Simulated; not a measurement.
`C#CCCCCC` + CH₃SH → `CCCCSC` + `C#CC`  (substitution at a C–C bond)

Calculated with an electronic-structure code (gas phase, PBE0-D4/def2-TZVP geometries, no zero-point term in ΔE). CCSD(T)/CBS is the MP2 limit (def2-TZVPP, def2-QZVPP) plus CCSD(T) − MP2 in def2-TZVPP, frozen cores. This one scheme is used for every species. Functionals use def2-TZVPP. One conformer a species, not always the lowest.

```
 level  ΔE (kJ/mol)
PBE-D4         -7.1
B97M-V         -3.3
   PBE         -6.7
r2SCAN         -5.0
```

Question: What does CCSD(T)/CBS give? (An estimate is asked.)

Answer: The calculation gave: -1.1 kJ/mol. The listed levels differ from it by -6.0, -2.2, -5.6, -3.9 kJ/mol.

Largest T1 diagnostic among the species: 0.011.

Leaving LDA and LC-ωPBE aside and taking each functional with its dispersion term where it has one, the values, not all of them listed here, spread over 6.0 kJ/mol, from revPBE-D4 to ωB97X-V. At CCSD(T), def2-SVP lies +8.6 kJ/mol from the extrapolated value and def2-TZVPP +2.9 kJ/mol. From BLYP to BHLYP (50 % exact exchange), in def2-TZVPP and without D4, ΔE moves by +5.5 kJ/mol.

CCSD(T)/CBS has its own doubt, a few kJ/mol and more with outer-core shells, so smaller differences from it don't rank the levels.

Wall-clock times of runs on species here: MP2/def2-QZVPP single point (2 runs), 4.8 to 30 s each. They ran on one NVIDIA H100 GPU, with 2 threads of AMD EPYC 7R13. Shared hosts and GPUs; development build.
